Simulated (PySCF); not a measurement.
CH3Cl3Sn, singlet, geometry from GFN2-xTB (such geometries of metal compounds can be far from the true shape) (all electrons, no relativity); BLYP/STO-3G (PySCF).

A correct input:

PySCF was given this input:
```python
from pyscf import gto, scf, dft

mol = gto.Mole()
mol.atom = '''
    C    -2.412129   -0.346223    0.105054
    Sn   -0.218337   -0.031339    0.009509
    Cl    0.795331   -1.341509   -1.623272
    Cl    0.340733    2.173140   -0.478091
    Cl    0.839905   -0.548012    2.015304
    H    -2.581350   -1.340023    0.499652
    H    -2.821673    0.413029    0.759110
    H    -2.798796   -0.250249   -0.901553
'''
mol.basis = 'sto-3g'
mol.charge = 0
mol.spin = 0
mol.verbose = 5
mol.build()

mf = dft.RKS(mol)
mf.xc = 'blyp'
mf.kernel()
```

It converges to -7370.20477 Eh.

Edit:
```diff
 mf.xc = 'blyp'
+mf.grids.level = 0
 mf.kernel()
```

Problem. Predict the outcome of the edited job.

Solution. grids.level = 0 is too coarse. The run ends without an error, but with the wrong result: -7370.30738 Eh against -7370.20477 Eh for the correct input (-64.4 kcal/mol). Signs: electrons on the grid 110.015 in place of 110.000.

Edit:
```diff
 mol.atom = '''
-    C    -2.412129   -0.346223    0.105054
-    Sn   -0.218337   -0.031339    0.009509
-    Cl    0.795331   -1.341509   -1.623272
-    Cl    0.340733    2.173140   -0.478091
-    Cl    0.839905   -0.548012    2.015304
-    H    -2.581350   -1.340023    0.499652
-    H    -2.821673    0.413029    0.759110
-    H    -2.798796   -0.250249   -0.901553
+C    -2.41212915   -0.34622344    0.10505406
+Sn   -0.21833744   -0.03133893    0.00950912
+Cl    0.79533054   -1.34150917   -1.62327159
+Cl    0.34073294    2.17314023   -0.47809076
+Cl    0.83990515   -0.54801165    2.01530413
+H    -2.58135026   -1.34002271    0.49965153
+H    -2.47356078   -0.23233562    0.20316252
+H    -2.79879609   -0.25024899   -0.90155287
 '''
```

Problem. What does the program do after this edit?

Solution. Atom 7 was placed far too close to atom 1. The run ends without an error, but with the wrong result: -7360.05248 Eh against -7370.20477 Eh for the correct input (10.15 Eh). Signs: nuclear repulsion 895.46 Eh in place of 875.97 Eh.

Edit:
```diff
 mol.charge = 0
-mol.spin = 0
+mol.spin = 2
 mol.build()
-mf = dft.RKS(mol)
+mf = dft.UKS(mol)
 mf.xc = 'blyp'
```

Problem. What happens when this is run?

Solution. The spin was typed as 2, another state of the same parity. The run ends without an error, but with the wrong result: -7369.99268 Eh against -7370.20477 Eh for the correct input (133.1 kcal/mol). Signs: electrons (alpha, beta) 56, 54 in place of 55, 55; <S^2> 2.00 in place of 0.00.

Edit:
```diff
 mol.spin = 0
+mol.unit = 'Bohr'
 mol.build()
```

Problem. Predict the outcome of the edited job.

Solution. unit='Bohr' was typed over coordinates in ångström. The run ends without an error, but with the wrong result: -7358.23996 Eh against -7370.20477 Eh for the correct input (11.96 Eh). Signs: nuclear repulsion 1655.35 Eh in place of 875.97 Eh.
